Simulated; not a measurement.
**A barrier at the coupled-cluster level**

Start structure (SiNH₇Cl₂O, closed shell), relaxed at PBE0-D4/def2-TZVP:

Si1  (-1.277, -0.672, -0.249)
H2  (-0.667, -1.203, 0.988)
Cl3  (-2.275, -2.465, -0.810)
Cl4  (-0.009, -0.531, -1.918)
H5  (-2.468, 0.201, -0.273)
H6  (0.699, 0.950, 0.548)
N7  (-0.300, 1.134, 0.411)
H8  (2.873, -0.545, 0.699)
O9  (2.423, 0.125, 0.179)
H10  (-0.394, 1.889, -0.260)
H11  (-0.700, 1.444, 1.291)
H12  (2.094, -0.329, -0.607)
(Å)

The step: SiH₂Cl₂ ([Cl][SiH2][Cl]) + H₂O + NH₃ → SiNH₃Cl₂ ([NH2][SiH]([Cl])[Cl]) + H₂O + H₂; bonds formed: H2–H8, H6–O9; dative contacts that become bonds: Si1–N7; bonds broken: Si1–H2, H6–N7, H8–O9. Basis: def2-TZVPP and def2-QZVPP; cores frozen in the correlated methods. Extrapolation: Hartree–Fock as exp(−7.88 √X), correlation as X^−2.97. Energies below are by CCSD(T) at an estimated basis limit (MP2 extrapolated from triple and quadruple zeta, plus CCSD(T) − MP2 in triple zeta).

(1) What are the electronic barrier and the energy of the step, from the start structure to the end structure? (To be estimated.)

T1 diagnostic: at most 0.010.

Results:

(1) The calculation gives: Barrier 37.50 kcal/mol; step energy -4.47 kcal/mol (downhill); reverse barrier, their difference, 41.97 kcal/mol. Barrier and step energy count from the start structure, the reverse barrier from the end structure.

The saddle point: One imaginary mode of 1330i cm⁻¹.
```csv
pair,start (Å),saddle (Å),end (Å)
Si1–N7,2.16,1.81,1.71
H2–H8,3.61,1.05,0.75
H6–O9,1.95,1.13,0.97
Si1–H2,1.48,1.73,4.02
H6–N7,1.02,1.40,2.07
H8–O9,0.96,1.19,2.55
```

Zero-point energy (harmonic, PBE0-D4): ZPE is 52.90 kcal/mol at the start and 49.30 kcal/mol at the saddle, so the barrier goes from 37.50 to 33.89 kcal/mol.

Labels in which every atom is bracketed show which atoms are joined, not bond orders.

For scale, one of the runs: CCSD(T)/def2-TZVPP, 286 basis functions, launched by `dft run in.yaml --threads 8 --pin off --events-out ev --progress --plain --max-ram 19148MiB`. The run took 3.1 min on 8 CPU threads of an Intel Xeon (shared host), with 8.4 GiB of host memory at its peak.
